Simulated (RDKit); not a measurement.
Input for RDKit: UFF on C2H6OSi (SMILES CO[Si]C), a point of a torsion scan.

```python
from rdkit import Chem
from rdkit.Chem import AllChem, rdDetermineBonds

blocks = [
'''10

C     1.83935190   -0.26677311   -0.05099503
O     0.59824025    0.34691882   -0.07738073
Si   -0.26109908    1.01696774    1.16183623
C    -1.75120288    1.55077980    0.08906769
H     2.61869576    0.43733724    0.25651517
H     2.06570882   -0.62893170   -1.05582542
H     1.84662873   -1.11357415    0.64210478
H    -1.61815481    1.32041421   -0.96813232
H    -1.92387281    2.62177636    0.18382765
H    -2.66114524    1.05937977    0.43048209
''',
]
mol = None
for b in blocks:
    f = Chem.MolFromXYZBlock(b)
    rdDetermineBonds.DetermineBonds(f, charge=0)
    mol = f if mol is None else Chem.CombineMols(mol, f)
Chem.SanitizeMol(mol)
print(Chem.MolToSmiles(Chem.RemoveHs(mol)))
ff = AllChem.UFFGetMoleculeForceField(mol, vdwThresh=100.0, ignoreInterfragInteractions=False)
e = ff.CalcEnergy()
print(f'UFF energy {e:.6f} kcal/mol')
```

Program output:

```
UFFTYPER: Warning: hybridization set to SP3 for atom 2
UFFTYPER: Unrecognized charge state for atom: 2
C/[O+]=[Si-]/C
UFF energy 27.806329 kcal/mol
```

The run finished, but RDKit read the bonds from the coordinates as the zwitterion C/[O+]=[Si-]/C, not as the silylene CO[Si]C. UFF has no parameters for silicon (atom 2, counting from zero) in this charge state, so the energy can't be trusted.

Cost: about 0.020 core-seconds (a rough figure).
